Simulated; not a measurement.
`[SH][GeH2][CH](Cl)Cl` + H–F → `[F][GeH2][SH]` + `ClCCl`  (ligand exchange at a Ge–C bond)

Calculated with an electronic-structure code (gas phase, PBE0-D4/def2-TZVP geometries, no zero-point term in ΔE). CCSD(T)/CBS is the MP2 limit (def2-TZVPP, def2-QZVPP) plus CCSD(T) − MP2 in def2-TZVPP, frozen cores. This one scheme is used for every species. Functionals use def2-TZVPP. For Ge outer-core shells are correlated without core-valence functions, which leaves a few kJ/mol of doubt a bond. Scalar relativity is left out up to krypton. One conformer a species, not always the lowest.

CCSD(T)/CBS gives -71.0 kJ/mol.

Q: Another level gave -88.7 kJ/mol. Which?
A. MP2/def2-TZVPP
B. HF/def2-TZVPP
C. ωB97X-V/def2-TZVPP
D. PBE0-D4/def2-TZVPP

A: C. ωB97X-V -88.7, PBE0-D4 -77.2, MP2/def2-TZVPP -68.8, HF/def2-TZVPP -117.9 kJ/mol.

Largest T1 diagnostic among the species: 0.012.

In def2-TZVPP, CCSD(T) changes the Hartree–Fock value by +41.8 kJ/mol (the triples alone add +5.4 kJ/mol) and MP2 changes it by +49.1 kJ/mol. The D4 term adds +17.6 kJ/mol with B3LYP and +9.8 kJ/mol with PBE0; it sums over pairs of atoms, weighted by their polarisabilities, and B3LYP, whose exchange is more repulsive, gets the larger term.

B3LYP here is the variant with VWN-RPA as its local correlation; programs differ in this.

CCSD(T)/CBS has its own doubt, a few kJ/mol and more with outer-core shells, so smaller differences from it don't rank the levels.

Wall times of runs on species here (2 to 9 atoms): PBE0-D4/def2-TZVPP single point (4 runs), 0.15 to 6 s each; PBE0-D4/def2-TZVP vibrational analysis (3 runs), 1.2 to 48 s each; CCSD(T)/def2-QZVPP single point (2 runs), 0.75 to 24 s each; MP2/def2-QZVPP single point (2 runs), 12 to 35 s each. They ran on 2 to 4 threads of Arm Neoverse N1 or Arm Neoverse V1 (where recorded). Some hosts were shared, and the program was a development build.
